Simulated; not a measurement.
Isolated molecules relaxed with PBE0-D4/def2-TZVP; ΔE leaves out vibrations. CBS: MP2 limit from def2 TZ/QZ plus the TZ coupled-cluster correction, frozen cores. This one scheme is used for every species. Functionals use def2-TZVPP. One conformer a species, not always the lowest.

Reaction (formal exchange of groups at the Al–C bond): `C[CH2][Al]([CH3])[CH3]` + BH₃ → `[BH2][Al]([CH3])[CH2]C` + CH₄

(1) Is it downhill or uphill in electronic energy at CCSD(T)/CBS, and by how much? (An estimate is asked.)

(2) What do these levels give: r2SCAN-D4, ωB97X-V, ωB97M-V, r2SCAN, PBE0, CCSD/def2-TZVPP, CCSD(T)/def2-TZVPP, MP2/def2-QZVPP, SCS-MP2/def2-QZVPP, HF/CBS(def2), MP2/CBS(def2), CCSD/CBS(def2)? (An estimate is asked.)

Largest T1 diagnostic among the species: 0.010.

Results:

(1) The calculation gave: Uphill: ΔE = +21.4 kJ/mol.

(2) The calculation gave: r2SCAN-D4 18.8, ωB97X-V 20.7, ωB97M-V 25.5, r2SCAN 18.3, PBE0 13.9, CCSD/def2-TZVPP 20.6, CCSD(T)/def2-TZVPP 20.7, MP2/def2-QZVPP 29.5, SCS-MP2/def2-QZVPP 27.1, HF/CBS(def2) 23.4, MP2/CBS(def2) 29.6, CCSD/CBS(def2) 21.2 kJ/mol.

From PBE to PBE0 (25 % exact exchange), in def2-TZVPP and without D4, ΔE moves by +3.8 kJ/mol.

Wall-clock times of runs on species here (4 to 16 atoms): B97M-V/def2-TZVPP single point (3 runs), 1 to 13 s each; CCSD(T)/def2-TZVPP single point (4 runs), 0.55 s to 17 min each. They ran on 2 to 4 threads of Arm Neoverse V1 (where recorded). Some hosts were shared, and the program was a development build.
